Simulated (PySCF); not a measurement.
Predicted microwave data (B3LYP/def2-SVPD in PySCF (dipole) on a GFN2-xTB geometry, gas phase) for one isomer of C5H7NO2Si:

```
Rotational constants : A = 2816, B = 1287, C = 939.9 MHz
Dipole components    : |μa| = 0.03 D, |μb| = 0.30 D, |μc| = 0.85 D
Inertial defect      : -34.29 u·Å²
κ                    : -0.63
```

Question: Which structure is it? (One computed conformer of each.)
A. `[N:1]#[C:2][C@@H:3]1[CH2:4][O:5][SiH2:6][CH2:7][C:8]1=[O:9]` with C2–C3–C4–O5 -65°, C3–C4–O5–Si6 -45°, C4–O5–Si6–C7 34°, O5–Si6–C7–C8 -39°
B. `[CH2:1]=[C:2]([C:3]#[N:4])[CH2:5][SiH2:6][O:7][CH:8]=[O:9]` with C1–C2–C5–Si6 100°, C2–C5–Si6–O7 -179°, C5–Si6–O7–C8 176°, Si6–O7–C8–O9 -1°
C. `[OH:1][Si@H:2]1[O:3][CH2:4][c:5]2[cH:6][cH:7][cH:8][n:9]21` with H–O1–Si2–O3 -41°, O1–Si2–O3–C4 134°, Si2–O3–C4–C5 -12°, O3–C4–C5–C6 -174°, O1–Si2–N9–C8 57°
D. `[N:1]#[C:2][C@@H:3]1[CH2:4][O:5][SiH2:6][C:7](=[O:8])[CH2:9]1` with C2–C3–C4–O5 175°, C3–C4–O5–Si6 45°, C4–O5–Si6–C7 -23°, O5–Si6–C7–O8 -159°

Answer: C. It is O[Si@H]1OCc2cccn21, an asymmetric top, point group C1. The candidates at the same level (rigid rotor, commonest isotopes):

```csv
SMILES,A (MHz),B (MHz),C (MHz),μa (D),μb (D),μc (D),Δ (u·Å²),point group,rotor
C=C(C#N)C[SiH2]OC=O,3382,609.6,564.9,0.30,4.11,1.38,-83.77,C1,near-prolate asymmetric top
N#C[C@@H]1CO[SiH2]CC1=O,1750,1417,1137,2.09,0.20,1.03,-200.70,C1,asymmetric top
N#C[C@@H]1CO[SiH2]C(=O)C1,2389,1033,750.6,1.85,1.99,0.40,-27.27,C1,asymmetric top
O[Si@H]1OCc2cccn21,2816,1287,939.9,0.03,0.30,0.85,-34.29,C1,asymmetric top
```

`C=C(C#N)C[SiH2]OC=O` has B 53 % too low; `N#C[C@@H]1CO[SiH2]CC1=O` has A 38 % too low; `N#C[C@@H]1CO[SiH2]C(=O)C1` has C 20 % too low. No structure here is proved a minimum.

Time and hardware: 4 timed runs behind this (TDDFT B3LYP/def2-SVPD; inputs of 16 atoms) needed 37 s to 2.6 min of wall time each, on one thread of various Arm Neoverse and Intel Xeon processors. The hosts were shared, so the times are rough.
